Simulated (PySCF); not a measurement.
Isomers of C5H11NO2Si, mass 145.056 u with the commonest isotopes. Method: PBE0/pcSseg-1 in PySCF (dipole) on a GFN2-xTB geometry, gas phase. One conformer each, none proved a minimum here; rigid rotors.

Task: Order these by radius of gyration √(Σ m r²/M), smallest first.
A. `[CH3:1][O:2][Si:3]([CH3:4])([CH2:5][C:6]#[N:7])[O:8][CH3:9]` with C1–O2–Si3–C4 65°, O2–Si3–C5–C6 173°, O2–Si3–O8–C9 -178°
B. `[CH3:1][O:2][C@@H:3]1[C@@H:4]([SiH3:5])[C@H:6]1[C:7]([NH2:8])=[O:9]` with C1–O2–C3–C4 160°, C4–C6–C7–N8 -166°, C6–C7–N8–H 4° and 178°
C. `[CH2:1]=[CH:2][C@@H:3]1[CH2:4][CH2:5][O:6][Si@@H:7]([NH2:8])[O:9]1` with C1–C2–C3–C4 -89°, O6–Si7–N8–H 171° and -57°, C2–C3–C4–C5 -63°, C3–C4–C5–O6 -60°, C4–C5–O6–Si7 38°, C5–O6–Si7–N8 -132°
D. `[CH3:1][O:2][SiH:3]([C:4]#[C:5][CH2:6][NH2:7])[O:8][CH3:9]` with C1–O2–Si3–C4 57°, C5–C6–N7–H -59° and 59°, O2–Si3–O8–C9 -57°

Result: C (2.089 Å), A (2.188 Å), B (2.225 Å), D (2.607 Å).

Task: Order these by out-of-plane moment Σ m c² = (Ia + Ib − Ic)/2, smallest first.
A. `[CH3:1][O:2][Si:3]([CH3:4])([CH2:5][C:6]#[N:7])[O:8][CH3:9]` with C1–O2–Si3–C4 65°, O2–Si3–C5–C6 173°, O2–Si3–O8–C9 -178°
B. `[CH2:1]=[CH:2][C@@H:3]1[CH2:4][CH2:5][O:6][Si@@H:7]([NH2:8])[O:9]1` with C1–C2–C3–C4 -89°, O6–Si7–N8–H 171° and -57°, C2–C3–C4–C5 -63°, C3–C4–C5–O6 -60°, C4–C5–O6–Si7 38°, C5–O6–Si7–N8 -132°
C. `[CH3:1][O:2][C@@H:3]1[C@@H:4]([SiH3:5])[C@H:6]1[C:7]([NH2:8])=[O:9]` with C1–O2–C3–C4 160°, C4–C6–C7–N8 -166°, C6–C7–N8–H 4° and 178°
D. `[CH3:1][O:2][SiH:3]([C:4]#[C:5][CH2:6][NH2:7])[O:8][CH3:9]` with C1–O2–Si3–C4 57°, C5–C6–N7–H -59° and 59°, O2–Si3–O8–C9 -57°

Result: C (37.01 u·Å²), D (43.89 u·Å²), B (53.16 u·Å²), A (89.81 u·Å²).

Task: Order these by rotational constant B, largest first.
A. `[CH2:1]=[CH:2][C@@H:3]1[CH2:4][CH2:5][O:6][Si@@H:7]([NH2:8])[O:9]1` with C1–C2–C3–C4 -89°, O6–Si7–N8–H 171° and -57°, C2–C3–C4–C5 -63°, C3–C4–C5–O6 -60°, C4–C5–O6–Si7 38°, C5–O6–Si7–N8 -132°
B. `[CH3:1][O:2][SiH:3]([C:4]#[C:5][CH2:6][NH2:7])[O:8][CH3:9]` with C1–O2–Si3–C4 57°, C5–C6–N7–H -59° and 59°, O2–Si3–O8–C9 -57°
C. `[CH3:1][O:2][C@@H:3]1[C@@H:4]([SiH3:5])[C@H:6]1[C:7]([NH2:8])=[O:9]` with C1–O2–C3–C4 160°, C4–C6–C7–N8 -166°, C6–C7–N8–H 4° and 178°
D. `[CH3:1][O:2][Si:3]([CH3:4])([CH2:5][C:6]#[N:7])[O:8][CH3:9]` with C1–O2–Si3–C4 65°, O2–Si3–C5–C6 173°, O2–Si3–O8–C9 -178°

Result: C (1115 MHz), A (1018 MHz), D (961.3 MHz), B (672.8 MHz).

```json
{"SMILES": "CO[Si](C)(CC#N)OC", "point group": "C1", "Ia (u·Å²)": "258.58", "Ib (u·Å²)": "525.70", "Ic (u·Å²)": "604.67", "κ": "-0.78", "μa (D)": "3.70", "μb (D)": "0.14", "μc (D)": "0.64"}
{"SMILES": "CO[SiH](C#CCN)OC", "point group": "C1", "Ia (u·Å²)": "278.21", "Ib (u·Å²)": "751.21", "Ic (u·Å²)": "941.65", "κ": "-0.79", "μa (D)": "0.53", "μb (D)": "0.81", "μc (D)": "0.92"}
{"SMILES": "CO[C@@H]1[C@@H]([SiH3])[C@H]1C(N)=O", "point group": "C1", "Ia (u·Å²)": "302.06", "Ib (u·Å²)": "453.22", "Ic (u·Å²)": "681.26", "κ": "-0.20", "μa (D)": "2.66", "μb (D)": "4.55", "μc (D)": "1.05"}
{"SMILES": "C=C[C@@H]1CCO[Si@@H](N)O1", "point group": "C1", "Ia (u·Å²)": "189.51", "Ib (u·Å²)": "496.61", "Ic (u·Å²)": "579.79", "κ": "-0.84", "μa (D)": "0.60", "μb (D)": "0.25", "μc (D)": "0.05"}
```

Timing: 4 timed runs behind this (PBE0/pcSseg-1 NMR shielding; inputs of 20 atoms) needed 74 to 95 s of wall time each, on one thread of Arm Neoverse N1 or Intel Xeon Platinum 8259CL. The hosts were shared, so the times are rough.
